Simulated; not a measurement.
Two structures of CH10OSi2, singlet, reached by relaxing down either side of one saddle point (PBE0-D4/def2-TZVP). Energies are electronic, without zero-point energy. Computed with an electronic-structure code (basis: def2-TZVPP and def2-QZVPP); correlated methods freeze the cores. Extrapolation: Hartree–Fock as exp(−7.88 √X), correlation as X^−2.97. First:

```tsv
atom	x (Å)	y (Å)	z (Å)
Si1	-0.2002	0.0945	0.4081
H2	0.3664	-0.8959	-0.5454
O3	-0.6022	-0.6451	1.8088
Si4	-0.6030	-2.0135	2.6995
H5	-1.4154	0.7106	-0.1792
H6	0.8076	1.1487	0.6831
H7	1.5496	1.2008	-2.4101
C8	0.6921	1.7767	-2.7580
H9	0.2341	-1.8147	3.9094
H10	-1.9944	-2.3275	3.1094
H11	-0.0555	-3.1441	1.9027
H12	0.4129	2.5104	-2.0018
H13	-0.1468	1.1067	-2.9454
H14	0.9548	2.2928	-3.6810
```

Second:

Si1  (-0.550, 1.118, 0.009)
H2  (2.538, -0.483, 0.122)
O3  (-0.827, -0.443, 0.423)
Si4  (-0.528, -1.637, 1.494)
H5  (-1.756, 1.919, 0.351)
H6  (0.599, 1.636, 0.805)
H7  (2.394, -1.087, -0.292)
C8  (-0.193, 1.230, -1.810)
H9  (0.477, -1.197, 2.498)
H10  (-1.787, -2.003, 2.192)
H11  (-0.009, -2.825, 0.770)
H12  (-0.034, 2.272, -2.102)
H13  (-1.028, 0.837, -2.393)
H14  (0.704, 0.662, -2.068)
(Å)

Task: Which bonds change from the first to the second?

Result: Si₂H₆O ([SiH3][O][SiH3]) + CH₄ → CH₈OSi₂ ([CH3][SiH2][O][SiH3]) + H₂; bonds formed: Si1–C8, H2–H7; bonds broken: Si1–H2, H7–C8.

Task: Give the saddle point's structure and its height above each. (An estimate is asked for; the value comes from the calculation.)

Result: Computed: 73.90 kcal/mol above the first and 69.39 kcal/mol above the second (CCSD(T) at an estimated basis limit (MP2 extrapolated from triple and quadruple zeta, plus CCSD(T) − MP2 in triple zeta)).
```xyz
14
angstrom
Si -0.2341 0.8049 0.1805
H 1.0817 -0.3048 0.0033
O -0.9672 -0.3834 1.0536
Si -0.4083 -1.7716 1.7436
H -1.4863 1.5228 -0.2002
H 0.6779 1.7504 0.8608
H 0.8418 0.2415 -0.9155
C 0.3201 1.0850 -1.8913
H 0.7789 -1.5134 2.6000
H -1.5095 -2.3106 2.5784
H -0.0475 -2.7691 0.7026
H 0.2702 2.1731 -1.8608
H -0.5445 0.6763 -2.4146
H 1.2269 0.7990 -2.4406
```

The T1 diagnostic stays at or below 0.012.

Labels in which every atom is bracketed show which atoms are joined, not bond orders.

For scale, one of the runs: CCSD(T)/def2-TZVPP, 286 basis functions, launched by `dft run in.yaml --threads 8 --pin off --events-out ev --progress --plain --max-ram 19148MiB`. The run took 110 s on 8 CPU threads of an Arm Neoverse V1 (shared host), with 8.3 GiB of host memory at its peak.
